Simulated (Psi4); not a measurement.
H₇OSi₂ (SMILES [SiH3][OH+][SiH3]), charge +1, singlet, at a GFN2-xTB geometry; Psi4 with MP2/STO-3G.

A correct input:

Input for Psi4:
```
memory 2 GB

molecule mol {
1 1
Si    1.572593   -0.327879    0.431284
O     0.045466   -0.197362   -0.520852
Si   -1.596455    0.446380   -0.137628
H     2.514909   -0.407110   -0.674558
H     1.511125    0.921910    1.167076
H     1.340614   -1.546170    1.190836
H     0.082109   -0.666977   -1.363317
H    -2.190547   -0.672979    0.575789
H    -2.060009    0.686337   -1.495821
H    -1.227856    1.604865    0.655626
}

set {
  basis sto-3g
  reference rhf
}

energy('mp2')
print_variables()
```

It converges to -649.15209 Eh.

Edit:
```diff
-energy('mp2')
+energy('m2')
 print_variables()
```

### Question
What does the program do after this edit?

### Answer
The method is misspelt. The program stops before any SCF cycle: `psi4.driver.p4util.exceptions.MissingMethodError: Method=m2 is not available for any derivative level. Did you mean? hf ep2 mp2 omp2 mp3 cc2 mp4 ci2 mp5 mp6 mp7 mp8 mp9 mp12 mp20 mp21 mp22 mp23 mp24 mp25 mp26 mp27 mp28 mp29 mp32 mp42 mp52 mp62 mp72 mp82 mp92 k`.

Edit:
```diff
 1 1
-Si    1.572593   -0.327879    0.431284
-O     0.045466   -0.197362   -0.520852
-Si   -1.596455    0.446380   -0.137628
-H     2.514909   -0.407110   -0.674558
-H     1.511125    0.921910    1.167076
-H     1.340614   -1.546170    1.190836
-H     0.082109   -0.666977   -1.363317
-H    -2.190547   -0.672979    0.575789
-H    -2.060009    0.686337   -1.495821
-H    -1.227856    1.604865    0.655626
+Si    1.57259310   -0.32787865    0.43128443
+O     0.04546575   -0.19736209   -0.52085237
+Si   -1.59645535    0.44638018   -0.13762810
+H     2.51490900   -0.40711010   -0.67455778
+H     1.51112540    0.92190961    1.16707567
+H     1.34061387   -1.54617037    1.19083611
+H     0.08210873   -0.66697740   -1.36331658
+H    -2.19054693   -0.67297857    0.57578869
+H    -2.06000854    0.68633742   -1.49582128
+H    -1.43058575    0.96769817    0.21933612
 }
```

### Question
What happens when this is run?

### Answer
Atom 10 was placed far too close to atom 3. The run ends without an error, but with the wrong result: -648.04449 Eh against -649.15209 Eh for the correct input (695.0 kcal/mol). Signs: nuclear repulsion 170.59 Eh in place of 163.68 Eh; MP2 correlation energy -0.1249 Eh in place of -0.1280 Eh.

Edit:
```diff
   reference rhf
+  scf_type rijcosx
 }
```

### Question
What happens when this is run?

### Answer
scf_type has a value that isn't offered. The program stops before any SCF cycle: `Fatal Error: RIJCOSX is not a valid choice`.
